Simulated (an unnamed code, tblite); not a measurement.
Complexes of Sc with 0 d electrons: gap (eV) at several levels, gas phase, relaxed structures; the unnamed code, xTB through tblite. Names give formal oxidation states. The structures are stationary points that may keep the symmetry of their start. Remarks come from the PBE and PBE0 runs and from stability tests at other levels; not every state was tested.

```
                           species    state            geometry  GFN1-xTB  GFN2-xTB  PBE-D4/def2-SVP  PBE-D4/def2-TZVP  PBE0-D4/def2-SVP  PBE0-D4/def2-TZVP                        remarks
ScCl phthalocyanine (C32H16ClN8Sc)  singlet  r2SCAN-D4/def2-SVP      0.77      1.26             1.41              1.39              2.32               2.29  restricted SCF unstable in HF
      ScCl porphine (C20H12ClN4Sc)  singlet     PBE-D4/def2-SVP      1.05      1.48             2.02              2.02              3.21               3.21  restricted SCF unstable in HF
                    ScMe3 (C3H9Sc)  singlet    PBE0-D4/def2-SVP      1.14      1.45             2.63              2.63              4.95               4.93                              –
                             ScCl3  singlet   B3LYP-D4/def2-SVP      2.00      1.76             3.58              3.69              5.86               5.99                              –
```

Task: Estimate the rows for ScBr3 (singlet, PBE0-D4/def2-SVP geometry).

Result: 
```json
{"species": "ScBr3", "state": "singlet", "geometry": "PBE0-D4/def2-SVP", "GFN1-xTB": "1.59", "GFN2-xTB": "1.68", "PBE-D4/def2-SVP": "3.06", "PBE-D4/def2-TZVP": "3.15", "PBE0-D4/def2-SVP": "5.18", "PBE0-D4/def2-TZVP": "5.29"}
```

Over the 5 species that have every level, the mean is 1.31 at GFN1-xTB, 1.53 at GFN2-xTB, 2.54 at PBE-D4/def2-SVP, 2.58 at PBE-D4/def2-TZVP, 4.30 at PBE0-D4/def2-SVP, 4.34 at PBE0-D4/def2-TZVP. Orbital gaps grow with the share of exact exchange and aren't one observable across functionals.

Cost: r2SCAN-D4/def2-SVP relaxation in the unnamed code (58 atoms), 66 s on one NVIDIA H100 GPU, with 4 threads. Each time covers all that its run computed. The hosts and some GPUs were shared, and the unnamed code was a development build.
